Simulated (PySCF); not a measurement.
## C₆ coefficients of unlike pairs at PBE

Calculated with PySCF 2.14 from the dipole response of each species, C₆(A,B) = (3/π) ∫ α_A(iu) α_B(iu) du, in atomic units, from isotropic polarisabilities. For ions this is the dispersion term alone; charge-induced terms of lower order in 1/R come first.

```csv
species,configuration,basis,relativity,α (bohr³),C₆ (like pair)
Nb³⁺,[Kr] 4d2 (3F),aug-cc-pwCVTZ-PP with ECP28MDF (8s8p7d4f3g),core potential,6.117,26.28
C,[He] 2s2 2p2 (3P),aug-cc-pV5Z (7s6p5d4f3g2h),none,13.52,54.88
At²⁺,[Xe] 4f14 5d10 6s2 6p3 (4S),def2-QZVPPD with the def2 core potential (60 electrons) (8s7p5d4f1g),core potential,15.98,132.2
Ge,[Ar] 3d10 4s2 4p2 (3P),aug-cc-pVTZ-DK (7s6p4d2f),spin-free X2C,45.30,394.7
```

**Question.** Estimate C₆ for Ge with C.

**Answer.** The integral gives 144.3. The combination rule 2 C_A C_B / (C_A α_B/α_A + C_B α_A/α_B) gives 143.6 and the geometric mean 147.2.

No spin-orbit coupling is included, so At²⁺, close to jj coupling, stand for model states.

The other pairs:

```
      pair     C₆
   At²⁺, C  82.37
  Ge, At²⁺  206.9
  Ge, Nb³⁺  85.72
   C, Nb³⁺  34.99
At²⁺, Nb³⁺  58.30
```
